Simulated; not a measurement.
A set of 12 reactions (ligand exchange), with CCSD(T)/CBS values in kJ/mol:

| reaction | ΔE |
| --- | --- |
| `N=C(N)O[SiH3]` + `OBN[SiH3]` → `OBN([SiH3])[SiH3]` + `N=C(N)O` | 31.9 |
| `[SiH3]C[SiH2]Br` + `N=C[O][AlH2]` → `[AlH2][O]/C=N\[SiH3]` + `C[SiH2]Br` | -41.2 |
| `NBC1N[SiH2]1` + `PS` → `NBPS` + `C1N[SiH2]1` | 12.7 |
| `FCC[SiH2]Cl` + NH₃ → `N[SiH2]CCF` + HCl | 54.0 |
| `C[SiH](Cl)C#CO` + CH₃OH → `CO[SiH](C)Cl` + `C#CO` | -57.3 |
| `[NH2][In]([SH])[Br]` + H–F → `[F][In]([SH])[Br]` + NH₃ | -37.9 |
| `[SiH3][O][GeH2][SiH3]` + NH₃ → `N[SiH3]` + `[OH][GeH2][SiH3]` | 63.2 |
| `C[Si](C)(F)S` + H–F → `C[Si](C)(F)F` + H₂S | -95.7 |
| `[NH2][Cd][NH2]` + HCl → `[NH2][Cd][Cl]` + NH₃ | -135.5 |
| `[NH2][Al]([F])[PH2]` + HCl → `[NH2][Al]([F])[Cl]` + PH₃ | -112.5 |
| `B[SiH](F)[SeH]` + H–F → `F[SiH](F)[SeH]` + BH₃ | -147.2 |
| `C=[CH][In]([F])[Cl]` + HCl → `[F][In]([Cl])[Cl]` + `C=C` | -100.8 |

Computed with an electronic-structure code on PBE0-D4/def2-TZVP structures; ΔE is electronic, products minus reactants. CCSD(T)/CBS adds triple-zeta CCSD(T) − MP2 to the extrapolated MP2 energy (def2 sets, frozen cores). This one scheme is used for every species. Functionals use def2-TZVPP. B3LYP here is the variant with VWN-RPA as its local correlation; programs differ in this. Elements past krypton have def2 core potentials. For Br, Cd, Ge, In, Se outer-core shells are correlated without core-valence functions, which leaves a few kJ/mol of doubt a bond. Scalar relativity is left out up to krypton. One conformer a species, not always the lowest. Close contacts that the SMILES don't draw, and that count in the energies: Se···B 2.25 Å in `B[SiH](F)[SeH]`.

(1) Give the mean, mean absolute and largest difference (level minus CCSD(T)/CBS, kJ/mol) for: B3LYP-D4, ωB97X-V, ωB97M-V, PBE, r2SCAN, PBE0, B3LYP, HF/def2-TZVPP, MP2/def2-TZVPP, SCS-MP2/def2-TZVPP, CCSD(T)/def2-TZVPP, MP2/def2-QZVPP, SCS-MP2/def2-QZVPP, HF/CBS(def2). (Estimate.)

The largest T1 diagnostic in the set is 0.015, for `N=C[O][AlH2]` (customary mark 0.02).

CCSD(T)/CBS is a level of theory with its own doubt, and the functionals carry their triple-zeta basis error, so these figures describe this set and don't rank the functionals.

## Answers

(1) Computed: 
```csv
level,mean,mean absolute,largest
B3LYP-D4,-2.4,3.1,-11.7
ωB97X-V,-3.1,3.3,-11.1
ωB97M-V,-2.4,2.7,-8.6
PBE,4.4,9.2,42.3
r2SCAN,-1.2,4.6,-13.7
PBE0,1.4,5.7,25.3
B3LYP,-4.6,6.5,-16.8
HF/def2-TZVPP,-17.6,21.0,-81.2
MP2/def2-TZVPP,2.0,3.4,10.6
SCS-MP2/def2-TZVPP,-1.5,4.0,-13.9
CCSD(T)/def2-TZVPP,0.6,1.9,7.5
MP2/def2-QZVPP,1.4,2.8,6.3
SCS-MP2/def2-QZVPP,-2.1,3.5,-15.9
HF/CBS(def2),-18.4,22.2,-85.2
```

Wall times of runs on species here (2 to 13 atoms): PBE0-D4/def2-TZVPP single point (40 runs), 0.15 to 5.5 s each on 2 to 4 threads; B97M-V/def2-TZVPP single point (31 runs), 0.45 to 13 s each on 2 to 4 threads; wB97M-V/def2-TZVPP single point (40 runs), 0.55 to 20 s each on 2 to 4 threads; CCSD(T)/def2-QZVPP single point (12 runs), 0.75 to 87 s each on 2 to 4 threads, plus one NVIDIA H100 GPU for 2 of the runs; PBE0-D4/def2-TZVP relaxation (40 runs), 0.6 s to 1.9 min each on 2 to 4 threads; PBE0-D4/def2-TZVP vibrational analysis (31 runs), 1.2 s to 3 min each on 2 to 4 threads. They ran on various AMD EPYC, Arm Neoverse and Intel Xeon processors (where recorded). Some hosts and some GPUs were shared with other jobs. The program was a development build.
